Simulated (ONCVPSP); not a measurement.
## Pseudopotential generation for Bk: ONCV, PBE, scalar-relativistic.

```json
{
  "Element": "berkelium (Bk)",
  "Generator": "ONCVPSP 4.0.1",
  "Type": "optimised norm-conserving Vanderbilt (ONCV)",
  "Functional": "PBE",
  "Relativity": "scalar-relativistic",
  "Frozen core": "[Xe] 4f14 5d10",
  "Valence charge": "19",
  "Reference configuration": "5f9 6s2 6p6 (charge +2)",
  "Partial waves": "6s: rc 1.95 bohr, ncon 4, nbas 7, qcut 6.6 1/bohr, 2 projectors, debl 1.6 Ha; 6p: rc 2.55 bohr, ncon 4, nbas 7, qcut 6.7 1/bohr, 3 projectors, debl 3.5 Ha; d scattering state at 0.4 Ha: rc 2.50 bohr, ncon 4, nbas 8, qcut 3.3 1/bohr, 2 projectors, debl 3.8 Ha; 5f: rc 1.15 bohr, ncon 4, nbas 9, qcut 8.3 1/bohr, 2 projectors, debl 3.9 Ha",
  "Local potential": "polynomial inside 0.90 bohr (lpopt 5, dvloc0 -1 Ha)",
  "Core correction": "Teter function, fcfact 1.75, rcfact 1.35"
}
```

In the s channel the program set the typed energies aside and used -2.521, 0.250 Ha. In the d channel the program set the typed energies aside and used 0.050, 3.850 Ha.

- Cutoffs needed: 259 Ha and 326 Ha (the cutoffs (Ha) at which the residual kinetic energy of the hardest occupied pseudo-wave falls to 1 and 0.1 mHa per electron)
- Ghost test: ghosts flagged at negative energy: s at -648.2 eV, p at -131.0 eV; GHOST(+) flagged for d at 5.8 eV, s at 165.6 eV; a true bound ghost makes a file unfit for plane-wave use
- Largest excitation error: +57 meV (all-electron minus pseudo) for 5f8 6s2 6p6, out of 4 test configurations
- rms error of d²Exc/dni dnj: 5.71 mHa without and 3.44 mHa with the model core

Run time: the ONCVPSP run behind this took 11 s on one thread (processor not recorded).
